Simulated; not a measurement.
Compare A (`CBC(C)N`) with its isomer B (`CCCBN`).

Computed with an electronic-structure code on PBE0-D4/def2-TZVP structures; ΔE is electronic, products minus reactants. CBS: MP2 limit from def2 TZ/QZ plus the TZ coupled-cluster correction, frozen cores. DFT in def2-TZVPP. B3LYP here is the variant with VWN-RPA as its local correlation; programs differ in this. One conformer a species, not always the lowest.

(1) Which is lower in electronic energy at CCSD(T)/CBS, and by how much? (Estimate.)

(2) Give E(B) − E(A) in kcal/mol with HF/def2-TZVPP, MP2/def2-TZVPP, PBE0-D4, r2SCAN-D4, B3LYP, B2PLYP, ωB97M-V. (Best estimate.)

Largest T1 diagnostic: 0.010.

Answers

(1) Computed: B, by 39.0 kcal/mol.

(2) The calculation gave: HF/def2-TZVPP -38.9, MP2/def2-TZVPP -39.8, PBE0-D4 -38.5, r2SCAN-D4 -38.5, B3LYP -39.4, B2PLYP -39.6, ωB97M-V -38.7. None reverses the order clearly.

Wall-clock times of runs on species here: CCSD(T)/def2-TZVPP single point (2 runs), 10 to 15 min each. They ran on 4 threads of Arm Neoverse V1 or Arm Neoverse V2. Shared hosts; development build.
